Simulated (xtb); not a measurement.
Relaxation of [Al(Me)2]+ (intended: SMILES [CH3][Al+][CH3]; every atom displaced at random, sigma 0.30 A). Method: GFN2-xTB in xtb.

```bash
xtb start.xyz --gfn 2 --chrg 1 --uhf 0 --ohess vtight --cycles 600 --iterations 500 --input xtb.inp --norestart
```

```
$symmetry
   maxat=0
$end
```

```xyz
9

Al     0.021314    -0.006258    -0.074383
C     -1.199909    -0.223370    -1.952694
H     -0.486975     0.690154    -3.067159
H     -1.590752     0.818063    -1.362287
H     -0.524982    -0.486430    -2.473000
C      1.073825     0.391660     1.450915
H      1.758345    -1.010484     2.167881
H     -0.018756    -0.689261     2.895002
H      0.967952     0.516057     2.415863
```

Output:

```
   -------------------------------------------------
          |                Calculation Setup                |
           -------------------------------------------------

          program call               : xtb start.xyz --gfn 2 --chrg 1 --uhf 0 --ohess vtight --cycles 600 --iterations 500 --input xtb.inp --norestart
          coordinate file            : start.xyz


molecular fragmentation (1/2 indicates fragments):
112111221
# atoms in fragment 1/2:     6     3
 fragment masses (1/2) :       54.03        3.02
CMA distance (Bohr)    :   1.949
constraining FC (au)   :  0.0500

           -------------------------------------------------
          |                 G F N 2 - x T B                 |
           -------------------------------------------------

        Reference                      10.1021/acs.jctc.8b01176
      * Hamiltonian:
        H0-scaling (s, p, d)           1.850000    2.230000    2.230000
        zeta-weighting                 0.500000
      * Dispersion:
        s8                             2.700000
        a1                             0.520000
        a2                             5.000000
        s9                             5.000000
      * Repulsion:
        kExp                           1.500000    1.000000
        rExp                           1.000000
      * Coulomb:
        alpha                          2.000000
        third order                    shell-resolved
        anisotropic                    true
        a3                             3.000000
        a5                             4.000000
        cn-shift                       1.200000
        cn-exp                         4.000000
        max-rad                        5.000000


          ...................................................
          :                      SETUP                      :
          :.................................................:
          :  # basis functions                  24          :
          :  # atomic orbitals                  23          :
          :  # shells                           13          :
          :  # electrons                        16          :
          :  max. iterations                   500          :
          :  Hamiltonian                  GFN2-xTB          :
          :  restarted?                      false          :
          :  GBSA solvation                  false          :
          :  PC potential                    false          :
          :  electronic temp.          300.0000000     K    :
          :  accuracy                    1.0000000          :
          :  -> integral cutoff          0.2500000E+02      :
          :  -> integral neglect         0.1000000E-07      :
          :  -> SCF convergence          0.1000000E-05 Eh   :
          :  -> wf. convergence          0.1000000E-03 e    :
          :  Broyden damping             0.4000000          :
          :  net charge                          1          :
          :  unpaired electrons                  0          :
          ...................................................

 iter      E             dE          RMSdq      gap      omega  full diag
   1     -7.6207688 -0.762077E+01  0.302E+01    1.70       0.0  T
   2     -7.4583711  0.162398E+00  0.194E+01    0.99       1.0  T
   3     -5.7342177  0.172415E+01  0.175E+01    0.64       1.0  T
   4     -7.4590334 -0.172482E+01  0.519E+00    2.25       1.0  T
   5     -7.6192814 -0.160248E+00  0.500E+00    1.78       1.0  T
   6     -7.6664760 -0.471946E-01  0.337E+00    1.65       1.0  T
   7     -7.6597659  0.671012E-02  0.171E+00    1.64       1.0  T
   8     -7.6702780 -0.105121E-01  0.326E-01    1.46       1.0  T
   9     -7.6697884  0.489591E-03  0.555E-01    1.50       1.0  T
  10     -7.6704201 -0.631743E-03  0.174E-01    1.47       1.0  T
  11     -7.6705208 -0.100682E-03  0.425E-02    1.45       1.0  T
  12     -7.6705224 -0.164235E-05  0.861E-03    1.45       3.9  T
  13     -7.6705226 -0.171818E-06  0.520E-03    1.45       6.4  T
  14     -7.6705226 -0.158693E-07  0.222E-03    1.45      15.0  T
  15     -7.6705226 -0.119023E-07  0.648E-04    1.45      51.5  T
  16     -7.6705226 -0.737097E-09  0.482E-04    1.45      69.2  T

   *** convergence criteria satisfied after 16 iterations ***

         #    Occupation            Energy/Eh            Energy/eV
      -------------------------------------------------------------
         1        2.0000           -0.7775642             -21.1586
         2        2.0000           -0.7457770             -20.2936
         3        2.0000           -0.6742923             -18.3484
         4        2.0000           -0.6408066             -17.4372
         5        2.0000           -0.6051550             -16.4671
         6        2.0000           -0.5938690             -16.1600
         7        2.0000           -0.5842325             -15.8978
         8        2.0000           -0.5431643             -14.7803 (HOMO)
[...]
                             9 H    0.109     4 H    0.109
     2   6 C    3.983 --     1 Al   1.297     5 H    0.854     3 H    0.854
                             4 H    0.854     6 C    0.114
     3   1 H    0.971 --     2 C    0.854     1 Al   0.110
     4   1 H    0.970 --     2 C    0.854     1 Al   0.109
     5   1 H    0.971 --     2 C    0.854     1 Al   0.110
     6   6 C    3.983 --     1 Al   1.297     7 H    0.854     8 H    0.854
                             9 H    0.854     2 C    0.114
     7   1 H    0.971 --     6 C    0.854     1 Al   0.110
     8   1 H    0.971 --     6 C    0.854     1 Al   0.110
     9   1 H    0.970 --     6 C    0.854     1 Al   0.109
 ---------------------------------------------------------------------------

Topologies differ in total number of bonds
Writing topology from bond orders to xtbtopo.mol

molecular dipole:
                 x           y           z       tot (Debye)
 q only:       -0.007       0.010       0.005
   full:       -0.007       0.009       0.004       0.030
molecular quadrupole (traceless):
                xx          xy          yy          xz          yz          zz
 q only:       -2.482      -0.813      -6.171       7.608      -1.604       8.653
  q+dip:       -3.149      -1.031      -7.831       9.653      -2.035      10.980
   full:       -1.385      -0.453      -3.446       4.247      -0.896       4.831

           -------------------------------------------------
          |                Geometry Summary                 |
           -------------------------------------------------

      molecular mass/u    :       57.0506548
   center of mass at/Å    :       -0.0088313       0.0116625       0.0057555
  moments of inertia/u·Å² :        0.6384599E+01   0.1293061E+03   0.1293137E+03
rotational constants/cm⁻¹ :        0.2640359E+01   0.1303700E+00   0.1303623E+00

 * 8 selected distances

     #   Z          #   Z                                           value/Å
     1  13 Al       2   6 C                                       1.9613096
     2   6 C        3   1 H                                       1.1022092
     2   6 C        4   1 H                                       1.1020195 (min)
     2   6 C        5   1 H                                       1.1023077
     1  13 Al       6   6 C                                       1.9613209 (max)
     6   6 C        7   1 H                                       1.1023322
     6   6 C        8   1 H                                       1.1021350
     6   6 C        9   1 H                                       1.1020217

 * 2 distinct bonds (by element types)

   Z      Z             #   av. dist./Å        max./Å        min./Å
   1 H    6 C           6     1.1021709     1.1023322     1.1020195
   6 C   13 Al          2     1.9613152     1.9613209     1.9613096

           -------------------------------------------------
          |               Frequency Printout                |
           -------------------------------------------------
 projected vibrational frequencies (cm⁻¹)
eigval :       -0.00    -0.00     0.00     0.00     0.00     0.00
eigval :      -65.34   221.92   222.19   535.83   576.58   576.71
eigval :      649.46   649.57   789.69  1218.05  1237.32  1336.95
eigval :     1337.06  1339.32  1339.42  2870.82  2870.99  2873.27
eigval :     2875.04  2875.70  2882.89
 reduced masses (amu)
   1: 11.90   2: 15.11   3: 15.12   4: 13.53   5:  8.03   6:  8.85   7:  1.01   8: 15.27
   9: 15.25  10:  9.87  11:  2.55  12:  2.55  13:  5.30  14:  5.30  15: 18.99  16:  2.81
  17:  2.87  18:  1.64  19:  1.64  20:  1.58  21:  1.58  22:  1.96  23:  1.96  24:  1.48
  25:  1.94  26:  1.76  27:  1.29
 IR intensities (km·mol⁻¹)
   1:  7.88   2: 13.61   3: 12.72   4:  8.83   5:  2.00   6:  6.17   7:  0.00   8:  0.77
   9:  0.77  10:  0.01  11:  0.20  12:  0.04  13:135.37  14:135.37  15: 89.67  16:  2.03
  17:  0.07  18:  0.96  19:  0.92  20: 39.45  21: 39.29  22:  1.29  23:  1.48  24:  5.90
  25: 22.14  26: 16.13  27: 22.92
 Raman intensities (Ä⁴*amu⁻¹)
   1:  0.00   2:  0.00   3:  0.00   4:  0.00   5:  0.00   6:  0.00   7:  0.00   8:  0.00
   9:  0.00  10:  0.00  11:  0.00  12:  0.00  13:  0.00  14:  0.00  15:  0.00  16:  0.00
  17:  0.00  18:  0.00  19:  0.00  20:  0.00  21:  0.00  22:  0.00  23:  0.00  24:  0.00
  25:  0.00  26:  0.00  27:  0.00
 output can be read by thermo (or use thermo option).
 writing <g98.out> molden fake output.
 recommended (thermochemical) frequency scaling factor: 1.0
           -------------------------------------------------
          |             Thermodynamic Functions             |
           -------------------------------------------------
 symmetry recognition skipped because # atoms >           0

          ...................................................
          :                      SETUP                      :
          :.................................................:
          :  # frequencies                          20      :
          :  # imaginary freq.                       1      :
          :  linear?                             false      :
          :  only rotor calc.                    false      :
          :  symmetry                               C1      :
          :  rotational number                       1      :
          :  scaling factor                  1.0000000      :
          :  rotor cutoff                   50.0000000 cm⁻¹ :
          :  imag. cutoff                  -20.0000000 cm⁻¹ :
          :.................................................:

    mode    ω/cm⁻¹     T·S(HO)/kcal·mol⁻¹    T·S(FR)/kcal·mol⁻¹   T·S(vib)
   ------------------------------------------------------------------------
       1    221.92    -0.57941 ( 99.74%)    -0.61480 (  0.26%)    -0.57950
       2    222.19    -0.57876 ( 99.74%)    -0.61445 (  0.26%)    -0.57885
   ------------------------------------------------------------------------

   temp. (K)  partition function   enthalpy   heat capacity  entropy
                                   cal/mol     cal/K/mol   cal/K/mol   J/K/mol
 298.15  VIB   3.21                 1266.730     10.370      6.570
         ROT  0.250E+05              888.752      2.981     23.102
         INT  0.802E+05             2155.483     13.351     29.672
         TR   0.417E+27             1481.254      4.968     38.028
         TOT                        3636.7364    18.3189    67.6996   283.2550

       T/K    H(0)-H(T)+PV         H(T)/Eh          T*S/Eh         G(T)/Eh
   ------------------------------------------------------------------------
    298.15    0.579551E-02    0.724975E-01    0.321662E-01    0.403312E-01
   ------------------------------------------------------------------------

         :::::::::::::::::::::::::::::::::::::::::::::::::::::
         ::                  THERMODYNAMIC                  ::
         :::::::::::::::::::::::::::::::::::::::::::::::::::::
         :: total free energy          -7.911556170119 Eh   ::
         ::.................................................::
         :: total energy               -7.951887385058 Eh   ::
         :: zero point energy           0.066701952673 Eh   ::
         :: G(RRHO) w/o ZPVE           -0.026370737734 Eh   ::
         :: G(RRHO) contrib.            0.040331214939 Eh   ::
         :::::::::::::::::::::::::::::::::::::::::::::::::::::
imag cut-off (cm-1) :    5.00
 found            1  significant imaginary frequency
 writing imag mode distorted coords to xtbhess.xyz
 for further optimization.

optimized geometry written to: xtbopt.xyz


           -------------------------------------------------
          | TOTAL ENERGY               -7.951887385058 Eh   |
          | TOTAL ENTHALPY             -7.879389923975 Eh   |
          | TOTAL FREE ENERGY          -7.911556170119 Eh   |
          | GRADIENT NORM               0.000929821023 Eh/α |
          | HOMO-LUMO GAP               3.622592684580 eV   |
           -------------------------------------------------
```

xtb reports convergence, but the final gradient norm is 0.00093 Eh/bohr, too large for a stationary point.
